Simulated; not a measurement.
Level of theory: frozen-core CCSD(T)/cc-pVTZ // CAM-B3LYP-D3(BJ)/def2-TZVP. The geometry is that of the parent before the electron was removed. Warnings of the run: other_roots.

Input:
```yaml
crystal:
  periodic: [false, false, false]
  atoms:
    - { symbol: Cl, position_ang: [-1.229628, -1.454677, -0.591996] }
    - { symbol: Si, position_ang: [0.000531, -0.001889, 0.112868] }
    - { symbol: Cl, position_ang: [-0.650729, 1.809434, -0.531826] }
    - { symbol: Cl, position_ang: [1.886972, -0.32379, -0.564228] }
    - { symbol: H, position_ang: [-0.003107, -0.028201, 1.573372] }
basis:
  gaussian: { orbitals: cc-pVTZ }
correlation:
  method: ccsd_t
total_charge: 1
magnetization:
  spin_polarized: true
  initial_magnetization: 1
```

Output:

```
WARN dft: RAYON_NUM_THREADS=2 ignored (pool sized by the plan → 2); use --threads N
Functional definition: HF
892 factors; integrals over basis functions are off by at most 1.5e-3 eV
mean field evaluation 1: about -45381.2689 eV, gradient 1.7e1 eV
mean field evaluation 2: about -45381.2833 eV, gradient 1.7e1 eV
mean field evaluation 4: about -45383.2034 eV, gradient 2.2e0 eV
mean field evaluation 8: about -45383.2787 eV, gradient 2.2e-1 eV
mean field evaluation 16: about -45383.2821 eV, gradient 3.5e-3 eV
mean field evaluation 32: about -45383.9873 eV, gradient 3.8e-2 eV
mean field evaluation 64: about -45383.2821 eV, gradient 1.4e-3 eV
mean field evaluation 96: about -45384.0083 eV, gradient 1.3e-1 eV
mean field evaluation 128: about -45384.0113 eV, gradient 1.7e-6 eV
mean field evaluation 160: about -45383.7109 eV, gradient 8.2e-1 eV
mean field evaluation 192: about -45383.7069 eV, gradient 2.1e0 eV
mean field evaluation 224: about -45383.9879 eV, gradient 2.5e-1 eV
mean field evaluation 256: about -45383.2524 eV, gradient 9.7e-1 eV
mean field evaluation 288: about -45383.2078 eV, gradient 1.6e-4 eV
mean field evaluation 320: about -45382.5390 eV, gradient 2.8e0 eV
mean field evaluation 352: about -45380.5172 eV, gradient 7.9e0 eV
mean field evaluation 384: about -45383.2559 eV, gradient 2.4e0 eV
mean field evaluation 416: about -45383.6047 eV, gradient 1.5e0 eV
mean field evaluation 448: about -45383.9871 eV, gradient 1.7e-1 eV
mean field evaluation 480: about -45382.3104 eV, gradient 3.3e-1 eV
mean field evaluation 512: about -45382.3232 eV, gradient 5.3e-1 eV
mean field evaluation 544: about -45382.3019 eV, gradient 5.6e-4 eV
mean field evaluation 576: about -45383.5059 eV, gradient 6.8e-3 eV
mean field evaluation 608: about -45383.2118 eV, gradient 3.6e-1 eV
mean field evaluation 640: about -45382.7593 eV, gradient 8.1e-1 eV
mean field evaluation 672: about -45382.8695 eV, gradient 2.4e0 eV
mean field evaluation 704: about -45383.5477 eV, gradient 2.1e0 eV
mean field evaluation 736: about -45383.5059 eV, gradient 2.3e-4 eV
mean field -45384.01132323 eV, -1667.8316537410 hartree, gradient 1.7e-6 eV, S^2 0.762320; 22 other end points of the search recorded, 0 dependent functions left out
determinant -45384.01132323 eV, -1667.8316537410 hartree, with singles and doubles -45403.17941816 eV, -1668.5360682369 hartree
determinant -45384.01129262 eV, -1667.8316526161 hartree, with singles and doubles -45403.17962955 eV, -1668.5360760056 hartree
determinant -45384.01115528 eV, -1667.8316475689 hartree, with singles and doubles -45403.17941486 eV, -1668.5360681156 hartree
determinant -45383.98725096 eV, -1667.8307691014 hartree, with singles and doubles -45403.07901972 eV, -1668.5323786626 hartree
determinant -45383.72165628 eV, -1667.8210086770 hartree, with singles and doubles -45403.23855919 eV, -1668.5382416300 hartree
determinant -45383.72141189 eV, -1667.8209996956 hartree, with singles and doubles -45403.15701377 eV, -1668.5352448909 hartree
determinant -45383.72135316 eV, -1667.8209975374 hartree, with singles and doubles -45403.15697206 eV, -1668.5352433580 hartree
determinant -45383.50591625 eV, -1667.8130803771 hartree, with singles and doubles -45403.22826421 eV, -1668.5378632961 hartree
determinant -45383.29264249 eV, -1667.8052427108 hartree, with singles and doubles -45402.95572285 eV, -1668.5278475859 hartree
determinant -45383.28205378 eV, -1667.8048535832 hartree, with singles and doubles -45402.95525633 eV, -1668.5278304419 hartree
determinant -45383.20780139 eV, -1667.8021248580 hartree, with singles and doubles -45402.87057565 eV, -1668.5247184840 hartree
determinant -45382.30186129 eV, -1667.7688321733 hartree, with singles and doubles -45402.15074730 eV, -1668.4982652802 hartree
determinant -45382.30139266 eV, -1667.7688149515 hartree, with singles and doubles -45402.15147701 eV, -1668.4982920965 hartree
determinant -45384.01132323 eV, -1667.8316537410 hartree, with singles and doubles -45403.10361652 eV, -1668.5332825781 hartree
determinant -45384.01129262 eV, -1667.8316526161 hartree, with singles and doubles -45403.10357931 eV, -1668.5332812109 hartree
determinant -45384.01115528 eV, -1667.8316475689 hartree, with singles and doubles -45403.10342011 eV, -1668.5332753601 hartree
determinant -45383.98725096 eV, -1667.8307691014 hartree, with singles and doubles -45402.99956603 eV, -1668.5294587933 hartree
determinant -45383.72165628 eV, -1667.8210086770 hartree, with singles and doubles -45403.15719568 eV, -1668.5352515761 hartree
determinant -45384.01132323 eV, -1667.8316537410 hartree, with singles and doubles -45403.19944385 eV, -1668.5368041675 hartree
determinant -45384.01129262 eV, -1667.8316526161 hartree, with singles and doubles -45403.19941330 eV, -1668.5368030449 hartree
determinant -45384.01115528 eV, -1667.8316475689 hartree, with singles and doubles -45403.19931323 eV, -1668.5367993674 hartree
determinant -45383.98725096 eV, -1667.8307691014 hartree, with singles and doubles -45403.03509337 eV, -1668.5307643989 hartree
determinant -45383.72165628 eV, -1667.8210086770 hartree, with singles and doubles -45403.21237412 eV, -1668.5372793461 hartree
determinant -45383.72141189 eV, -1667.8209996956 hartree, with singles and doubles -45403.21226326 eV, -1668.5372752722 hartree
determinant -45383.72135316 eV, -1667.8209975374 hartree, with singles and doubles -45403.21223703 eV, -1668.5372743084 hartree
determinant -45383.50591625 eV, -1667.8130803771 hartree, with singles and doubles -45403.22889472 eV, -1668.5378864670 hartree
determinant -45383.29264249 eV, -1667.8052427108 hartree, with singles and doubles -45402.96597835 eV, -1668.5282244686 hartree
determinant -45383.28205378 eV, -1667.8048535832 hartree, with singles and doubles -45402.96115100 eV, -1668.5280470669 hartree
determinant -45383.20780139 eV, -1667.8021248580 hartree, with singles and doubles -45402.84059928 eV, -1668.5236168729 hartree
20 core orbitals not correlated
reference -45383.50591625 eV, -1667.8130803771 hartree; 13, 12 occupied and 117, 118 virtual orbitals, 892 factors
second order -18.38244545 eV of doubles, -0.00000000 eV of singles
cycle   1  -19.06536919 eV  change    -1.9e0 eV  update   9.2e-2
cycle   2  -19.68106995 eV  change   -6.2e-1 eV  update   3.1e-2
cycle   3  -19.73213540 eV  change   -5.1e-2 eV  update   1.1e-2
cycle   4  -19.72443083 eV  change    7.7e-3 eV  update   4.3e-3
cycle   5  -19.72234856 eV  change    2.1e-3 eV  update   1.5e-3
cycle   6  -19.72267844 eV  change   -3.3e-4 eV  update   4.3e-4
cycle   7  -19.72296749 eV  change   -2.9e-4 eV  update   1.4e-4
cycle   8  -19.72298483 eV  change   -1.7e-5 eV  update   4.2e-5
cycle   9  -19.72296970 eV  change    1.5e-5 eV  update   1.5e-5
cycle  10  -19.72297422 eV  change   -4.5e-6 eV  update   8.1e-6
perturbative correction -0.99679798 eV, -0.0366316499 hartree
WARN: these amplitudes may be one of several solutions (largest doubles amplitude 0.04, level shift 2.43 eV)
Total energy: -45404.22568845 eV, -1668.5745179609 hartree
```

Cost: roughly 29 core-minutes.
